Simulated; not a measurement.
Results of a calculation; reference values are marked as such.
Effect of the nuclear size on neutral darmstadtium, [Rn] 5f14 6d9 7s1. Code: a radial shooting solver on a logarithmic mesh with Libxc functionals. Model: Dirac Kohn-Sham, BLYP, spin-unpolarised, spherical densities, finite nucleus; open shells are shared between the two j in proportion to 2j + 1; Fermi nuclear charge, rms radius 6.05 fm. The rms radius is varied about that value; shifts are against it.

| rms radius (fm) | total energy shift (eV) | density at nucleus (e/bohr^3) | 1s1/2 shift (meV) | 2s1/2 shift (meV) | 6s1/2 shift (meV) | 6p1/2 shift (meV) | 7s1/2 shift (meV) | 6d5/2 shift (meV) | 7p1/2 (empty) shift (meV) |
|---|---|---|---|---|---|---|---|---|---|
| 4.9325 | -765 | 3.497e+07 | -275000 | -57300 | -275 | -36.8 | -28.3 | 5.06 | -1.03 |
| 5.4772 | -395 | 3.188e+07 | -142000 | -29600 | -142 | -19.1 | -14.6 | 2.62 | -0.534 |
| 6.0522 | 0 | 2.918e+07 | 0.000 | 0.000 | 0.000 | 0.000 | 0.000 | 0.000 | 0.000 |
| 6.2761 | 155 | 2.826e+07 | 55800 | 11600 | 55.8 | 7.52 | 5.72 | -1.03 | 0.211 |
| 7.5652 | 1060 | 2.394e+07 | 382000 | 79100 | 380 | 51.7 | 39.0 | -7.03 | 1.46 |

Slopes of the eigenvalues against <r^2> in GHz/fm^2, as finite differences over the two radii next to the reference (eigenvalue slopes, not the field-shift constants of lines): 1s1/2 5100000, 2s1/2 1060000, 6s1/2 5100, 6p1/2 685, 7s1/2 524, 6d5/2 -93.9, 7p1/2 (empty) 19.2.

Cost: 5 timed runs behind this took 0.33 to 0.37 s of wall time each (median 0.33 s), on one thread (processor not recorded).
